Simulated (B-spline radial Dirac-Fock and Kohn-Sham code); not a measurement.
# Auger decay of the 2s hole in At⁵⁺

System: astatine as At⁵⁺, [Xe] 4f14 5d10 6s2, inside a Watson sphere of charge -5 and radius 3 Å (a model of the Madelung potential; inside it an electron's potential energy is raised by 24.0 eV).

The computed values come from a B-spline atomic structure program: a relativistic independent-particle model: LDA orbitals of the hole state, radiative multipoles to third order, Auger rates from the Coulomb interaction with a continuum orbital, Dirac-Fock energies. Kinetic energies are configuration averages from the vacuum level; the two-hole energies are estimated from single-hole states.

```tsv
transition	kinetic energy (eV)	width (meV)	share (%)
L1-L3M4	209.9	3440	25.9
L1-L3M5	340.2	4350	32.7
L1-L2N6	422.8	202	1.5
L1-L2N7	429.6	269	2.0
L1-L3N1	2142.2	252	1.9
L1-L3N2	2280.8	103	0.8
L1-L3N3	2433.3	135	1.0
L1-L3N4	2659.2	458	3.4
L1-L3N5	2688.9	553	4.2
L1-L3N6	2992.4	347	2.6
L1-L3N7	2999.3	426	3.2
L1-M1M2	9051.7	147	1.1
L1-M1M3	9641.6	230	1.7
L1-M1M4	10138.7	175	1.3
L1-M1M5	10261.3	219	1.7
L1-M4M5	11667.2	307	2.3
```

Coster-Kronig rates are the weakest part of this model and often come out 1.5 to 2.5 times too large. The listed channels hold 87 % of the non-radiative rate. Summed by principal shells, of 13.3 eV in all: LLM 58.6 %, LLN 21.9 %, LMM 10.4 %, LMN 4.3 %, LLO 3.3 %, LMO 0.7 %.
